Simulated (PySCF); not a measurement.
H5O7Si2, charge -1, singlet, at the geometry of the source list (a state made from the parent by changing its charge). Base run: DF-HF/cc-pVDZ in PySCF.

PySCF was given this input:
```python
from pyscf import gto, scf

mol = gto.Mole()
mol.atom = '''
    O    -1.22290000    0.87250000    1.46160000
    Si   -1.36670000   -0.31270000    0.48050000
    O    -2.57040000   -0.23750000   -0.67540000
    O    -1.63350000   -1.79030000    1.16750000
    O     0.01350000   -0.54220000   -0.46130000
    Si    1.35180000    0.32280000   -0.29640000
    O     1.13710000    1.52070000    0.76760000
    O     2.61180000   -0.66620000    0.07660000
    O     1.85180000    0.93060000   -1.74200000
    H    -2.45290000    0.48340000   -1.28590000
    H    -1.85470000   -2.45590000    0.52360000
    H     0.22360000    1.40400000    1.18110000
    H     2.38490000   -1.33880000    0.70980000
    H     1.52630000    1.80970000   -1.90720000
'''
mol.basis = 'cc-pvdz'
mol.charge = -1
mol.verbose = 3
mol.build()

mf = scf.RHF(mol)
mf = mf.density_fit(auxbasis='def2-universal-jkfit')
mf.kernel()
```

Each row names what was changed in the base input (with any setting that the change needs).

```json
[
 {"change": "base", "basis functions": "159", "E (Eh)": "-1105.24957", "HOMO (eV)": "-6.63", "HOMO-LUMO gap (eV)": "14.87"},
 {"change": "basis = LANL2DZ", "basis functions": "89", "E (Eh)": "-534.72305", "HOMO (eV)": "-7.72", "HOMO-LUMO gap (eV)": "16.07"},
 {"change": "basis = 3-21G", "basis functions": "99", "E (Eh)": "-1099.27893", "HOMO (eV)": "-6.54", "HOMO-LUMO gap (eV)": "16.06"},
 {"change": "basis = def2-SV(P)", "basis functions": "144", "E (Eh)": "-1104.59398", "HOMO (eV)": "-6.77", "HOMO-LUMO gap (eV)": "14.78"},
 {"change": "basis = pc-1", "basis functions": "159", "E (Eh)": "-1105.11492", "HOMO (eV)": "-7.02", "HOMO-LUMO gap (eV)": "14.48"},
 {"change": "basis = pcseg-1", "basis functions": "159", "E (Eh)": "?", "HOMO (eV)": "?", "HOMO-LUMO gap (eV)": "?"},
 {"change": "basis = def2-SVP", "basis functions": "159", "E (Eh)": "-1104.64981", "HOMO (eV)": "-6.74", "HOMO-LUMO gap (eV)": "14.80"},
 {"change": "basis = cc-pV(D+d)Z", "basis functions": "?", "E (Eh)": "?", "HOMO (eV)": "?", "HOMO-LUMO gap (eV)": "?"},
 {"change": "basis = 6-31+G*", "basis functions": "?", "E (Eh)": "?", "HOMO (eV)": "?", "HOMO-LUMO gap (eV)": "?"},
 {"change": "basis = 6-311G**", "basis functions": "?", "E (Eh)": "?", "HOMO (eV)": "?", "HOMO-LUMO gap (eV)": "?"},
 {"change": "basis = def2-SVPD", "basis functions": "249", "E (Eh)": "-1104.71998", "HOMO (eV)": "-7.23", "HOMO-LUMO gap (eV)": "12.16"},
 {"change": "basis = 6-311++G**", "basis functions": "249", "E (Eh)": "-1105.45270", "HOMO (eV)": "-7.24", "HOMO-LUMO gap (eV)": "11.16"},
 {"change": "basis = aug-pcseg-1", "basis functions": "260", "E (Eh)": "-1105.13357", "HOMO (eV)": "-7.14", "HOMO-LUMO gap (eV)": "10.36"}
]
```

Task: What belongs in the gaps?

Result: 
- basis = pcseg-1, E (Eh): -1105.07142
- basis = pcseg-1, HOMO (eV): -7.13
- basis = pcseg-1, HOMO-LUMO gap (eV): 14.53
- basis = cc-pV(D+d)Z, basis functions: 169
- basis = cc-pV(D+d)Z, E (Eh): -1105.30040
- basis = cc-pV(D+d)Z, HOMO (eV): -6.65
- basis = cc-pV(D+d)Z, HOMO-LUMO gap (eV): 14.89
- basis = 6-31+G*, basis functions: 180
- basis = 6-31+G*, E (Eh): -1105.23663
- basis = 6-31+G*, HOMO (eV): -7.17
- basis = 6-31+G*, HOMO-LUMO gap (eV): 11.90
- basis = 6-311G**, basis functions: 208
- basis = 6-311G**, E (Eh): -1105.43039
- basis = 6-311G**, HOMO (eV): -6.93
- basis = 6-311G**, HOMO-LUMO gap (eV): 14.16

Totals compare only among sets that treat the same electrons; sets with core potentials leave the core out.
